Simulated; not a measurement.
The numbers below are computed, except where a source is named.
Species: Cm66+. Configuration: [Ar] 3d10 4s2.

Level of theory: Dirac Kohn-Sham, BLYP, spin-unpolarised, spherical densities, finite nucleus; Fermi nuclear charge, rms radius 5.8153 fm (a radial shooting solver on a logarithmic mesh with Libxc functionals).

Energy parts (eV):
part                       energy
total                  -746250.76
kinetic                 957366.41
electron-nucleus      -1806721.46
Hartree                 112670.42
exchange-correlation     -9566.13

Orbitals (lengths in bohr, moments of r in powers of bohr; <r^-3> diverges for s and p1/2; r(max) is where P^2 peaks):
| orbital | occ. | eigenvalue (eV) | r(max) | <r^-3> | <r> |
|---|---|---|---|---|---|
| 1s1/2 | 2 | -132693.2 | 0.007511 | - | 0.01281 |
| 2s1/2 | 2 | -28605.51 | 0.04541 | - | 0.05278 |
| 2p1/2 | 2 | -27825.69 | 0.03196 | - | 0.04243 |
| 2p3/2 | 4 | -23059.82 | 0.04139 | 41570 | 0.05315 |
| 3s1/2 | 2 | -10240.51 | 0.1273 | - | 0.1354 |
| 3p1/2 | 2 | -9891.886 | 0.1173 | - | 0.1266 |
| 3p3/2 | 4 | -8730.759 | 0.1352 | 11080 | 0.1444 |
| 3d3/2 | 4 | -8198.511 | 0.1032 | 1988 | 0.1238 |
| 3d5/2 | 6 | -7963.953 | 0.1079 | 1493 | 0.1290 |
| 4s1/2 | 2 | -5096.756 | 0.2664 | - | 0.2670 |

The highest occupied level is 4s1/2 at -5096.8 eV. Summed over all electrons, <r^2> = 0.5507 bohr^2, which gives a Langevin (diamagnetic) susceptibility term of -0.436 x 10^-6 cm^3/mol. The electron density at the nucleus is 8.681e+06 e/bohr^3. The density falls to 0.001 e/bohr^3 at r = 0.67 bohr.

Cost: the calculation behind this took 0.1 s of wall time on one thread (processor not recorded).
